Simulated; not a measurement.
Species: Cn I. Configuration: [Hg] 5f14 6p4 6d10 7s2 7p2 (a chosen configuration; the ground configuration is not known). Method: Dirac Kohn-Sham, B86b exchange with PBE correlation, spin-unpolarised, spherical densities, finite nucleus; open shells are shared between the two j in proportion to 2j + 1; Fermi nuclear charge, rms radius 6.07 fm (estimated from 0.836 A^(1/3) + 0.57 fm); computed with a radial shooting solver on a logarithmic mesh with Libxc functionals.

Spin-orbit splittings of the eigenvalues, e(l+1/2) - e(l-1/2), with zeta = 2 splitting/(2l+1) and mean radii in bohr:

| shell | occ. | splitting (eV) | zeta (eV) | <r> j=l-1/2 | <r> j=l+1/2 |
|---|---|---|---|---|---|
| 2p | 6 | 10840 | 7228 | 0.03121 | 0.04461 |
| 3p | 6 | 2620 | 1746 | 0.09861 | 0.1225 |
| 3d | 10 | 447.7 | 179.1 | 0.1044 | 0.1109 |
| 4p | 6 | 745.6 | 497.1 | 0.2245 | 0.2681 |
| 4d | 10 | 120.5 | 48.19 | 0.2595 | 0.2710 |
| 4f | 14 | 35.41 | 10.12 | 0.2503 | 0.2557 |
| 5p | 6 | 213.0 | 142.0 | 0.4610 | 0.5464 |
| 5d | 10 | 30.20 | 12.08 | 0.5778 | 0.6032 |
| 5f | 14 | 6.380 | 1.823 | 0.6987 | 0.7150 |
| 6p | 4 | 45.37 | 30.24 | 0.9845 | 1.208 |
| 6d | 10 | 3.836 | 1.534 | 1.543 | 1.653 |
| 7p | 2 | 3.766 | 2.510 | 2.799 | 4.014 |

The calculation behind this took 0.32 s of wall time on one thread (processor not recorded).
